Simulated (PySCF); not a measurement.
**LrCl₂⁺, singlet: data card**

These are results of B3LYP/[Lr Stuttgart RSC 1997 with ECP60, Cl def2-SVP], scalar-relativistic core potentials, density fitting, no spin–orbit coupling, PySCF, not measurements.

The structure is a minimum.

```xyz
3
charge 1 multiplicity 1, angstrom
Lr    0.0000    0.2870    0.0000
Cl    0.0000   -1.0883    1.9154
Cl    0.0000   -1.0883   -1.9154
```

- Point group: C2v
- Bond lengths: Lr–Cl 2.358 Å (×2)
- Bond angles: Cl–Lr–Cl 108.6°
- Principal polarisabilities: 32.9, 45.3, 68.1 bohr³
- Dipole moment about the centre of mass: 5.32 D
- Lowest empty level: -9.26 eV
- Principal quadrupole moments (Buckingham, traceless) about the centre of mass: -7.01, 3.29, 3.72 D Å
- Zero-point energy: 5.1 kJ/mol
- Enthalpy at 298.15 K above 0 K: 13.60 kJ/mol
- Heat capacity Cp at 298.15 K: 54.1 J/(mol K)
- Highest occupied level: -13.69 eV
- Entropy at 298.15 K and 1 bar: 314.5 J/(mol K)
- Rotational constants: 0.1614, 0.0657, 0.04669 cm⁻¹
- Rotational symmetry number: 2

Harmonic modes (masses in u: Lr 262.110, Cl 34.969):
```tsv
symmetry	ω (cm⁻¹)	IR (km/mol)	type
a1	95	2.3	bend
b2	379	55.0	stretch
a1	381	13.2	stretch
```

In C2v the vibrations span 2a1 + b2. Here b1 is antisymmetric to the molecular plane and b2 lies in it.

Charges (e):
| atom | Mulliken | Löwdin | polar tensor | Mayer order to Lr1 |
| --- | --- | --- | --- | --- |
| Lr1 | 1.16 | 0.18 | 1.91 | – |
| Cl2,3 | -0.08 | 0.41 | -0.46 | 1.53 |

Mulliken populations on Lr1 (electrons outside its core potential): s 4.41, p 12.26, d 11.07, f 14.10.

Formally Lr is in oxidation state +3, d0. A d0 centre has no lone pair, yet it is C2v rather than linear: covalent bonding through the d orbitals favours lower symmetry. The polar-tensor charge on Lr, 1.91, is below the formal one.

This need not be the most stable arrangement of these atoms. Spin–orbit coupling, left out here, can matter for elements this heavy.

The final relaxation and frequency run took roughly 2.4 core-minutes on a shared host.
